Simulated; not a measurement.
Fr XLVI, configuration [Kr] 4d6 (the NIST ground configuration).

Method: Dirac Kohn-Sham, BLYP, spin-unpolarised, spherical densities, finite nucleus; open shells fill j = l - 1/2 first; Fermi nuclear charge, rms radius 5.6951 fm; computed with a radial shooting solver on a logarithmic mesh with Libxc functionals.

Energy parts (hartree):
| part | energy |
|---|---|
| total | -22976.6119 |
| kinetic | 27609.7130 |
| electron-nucleus | -55265.7404 |
| Hartree | 5026.6789 |
| exchange-correlation | -347.2634 |

Orbitals (lengths in bohr, moments of r in powers of bohr; r(max) is where P^2 peaks):
| orbital | occ. | eigenvalue (hartree) | <r^4> | r(max) |
|---|---|---|---|---|
| 1s1/2 | 2 | -3793.832 | 2.628e-07 | 0.008954 |
| 2s1/2 | 2 | -757.3364 | 0.00003659 | 0.05277 |
| 2p1/2 | 2 | -732.3413 | 0.00002123 | 0.03815 |
| 2p3/2 | 4 | -625.4016 | 0.00003685 | 0.04646 |
| 3s1/2 | 2 | -243.9507 | 0.001256 | 0.1481 |
| 3p1/2 | 2 | -232.7285 | 0.001071 | 0.1374 |
| 3p3/2 | 4 | -207.9449 | 0.001577 | 0.1537 |
| 3d3/2 | 4 | -189.9443 | 0.001002 | 0.1187 |
| 3d5/2 | 6 | -184.7565 | 0.001120 | 0.1231 |
| 4s1/2 | 2 | -108.6310 | 0.01957 | 0.3179 |
| 4p1/2 | 2 | -103.6555 | 0.01922 | 0.3127 |
| 4p3/2 | 4 | -95.87209 | 0.02579 | 0.3395 |
| 4d3/2 | 4 | -88.02846 | 0.02386 | 0.3228 |
| 4d5/2 | 2 | -86.42040 | 0.02577 | 0.3301 |

The highest occupied level is 4d5/2 at -2351.6 eV. For comparison, the ionisation energy in NIST's Atomic Spectra Database is 2384 eV (theoretical). In exact Kohn-Sham theory the highest level is minus the ionisation energy, but local and semilocal functionals leave it too shallow, through self-interaction and a potential that decays too fast; potentials with the right tail come closer.

Beside tabulated values, note that spin-unpolarised runs miss the spin-polarisation part of the exchange energy of open shells.

Run time: the run behind this needed 0.07 s on one thread (processor not recorded).
